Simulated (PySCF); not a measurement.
Isomers of C6H10F2, one GFN2-xTB conformer each. Single-point energies are computed at PBE0/pcSseg-1 (PySCF, gas phase, no added dispersion term), electronic only.

**Question.** Rank them by PBE0/pcSseg-1 energy, lowest first (kcal/mol).
A. `[CH2:1]=[CH:2][CH2:3][C@@H:4]([F:5])[C@H:6]([CH3:7])[F:8]` with C1–C2–C3–C4 120°, C2–C3–C4–F5 65°, C3–C4–C6–C7 180°
B. `[CH3:1][CH2:2]/[C:3]([CH3:4])=[CH:5]\[CH:6]([F:7])[F:8]` with C1–C2–C3–C4 96°, C3–C5–C6–F7 91°
C. `[F:1][C:2]1([F:3])[CH2:4][CH2:5][CH2:6][CH2:7][CH2:8]1` with F1–C2–C4–C5 69°, C2–C4–C5–C6 56°, C4–C5–C6–C7 -59°, C5–C6–C7–C8 59°

**Answer.** C (0.0), B (28.6), A (34.7).

As drawn, the lowest has two fluorines on one carbon, which the highest lacks; the highest has a C=C bond outside aromatic rings, which the lowest lacks. GFN2-xTB itself gives, in the same order: 0.0, 31.7, 38.2. Both levels put the same isomer lowest; measured from each level's own lowest isomer, the values differ by up to 3.5 kcal/mol (C=CC[C@@H](F)[C@H](C)F: 38.2 against 34.7).

**Question.** Which frontier levels, dipoles and rotational constants go with these structures?

**Answer.** 
```csv
SMILES,"HOMO (eV, PBE0/pcSseg-1)",LUMO (eV),dipole (D),"A, B, C (MHz)"
FC1(F)CCCCC1,-8.65,1.24,2.57,"3222, 1761, 1516"
CC/C(C)=C\C(F)F,-7.57,-0.18,3.10,"2899, 1280, 1007"
C=CC[C@@H](F)[C@H](C)F,-7.64,0.26,0.28,"3575, 1128, 921.9"
```

Timing: 3 timed runs behind this (PBE0/pcSseg-1 NMR shielding; inputs of 18 atoms) needed 26 to 37 s of wall time each, on one thread of Intel Xeon Platinum 8488C (where recorded). Some hosts were shared, so the times are rough.
